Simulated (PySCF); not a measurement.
Level of theory: PBE0-D4/def2-TZVP run with PySCF. Isolated molecules, 0 K electronic values unless said otherwise. One relaxed conformer stands for a flexible species; it need not be the lowest. Excitations are Tamm–Dancoff values on a coarser integration grid. The basis has no diffuse functions, so Rydberg states are missing or too high.

Reference species (SMILES): `C1=CN=C[CH+]C1` (not the most basic site) (charge +1, multiplicity 1).

```
Quantity                                    Value
---------------------------------------  --------
S1 excitation (TDA)                       2.12 eV
hole reorganisation energy (four-point)  1.092 eV
S1 oscillator strength                      0.002
```

Changed species: `[N+]1CC=CC=C1` (not the most basic site) (proton added at C3; the reference has proton added at C1).

Q: Give the shifts of the S1 excitation (TDA), hole reorganisation energy (four-point) and S1 oscillator strength.

A: the S1 excitation (TDA) goes up by 0.27 eV, to 2.39 eV; the hole reorganisation energy (four-point) decreases by 0.013 eV, to 1.079 eV; the S1 oscillator strength hardly moves.
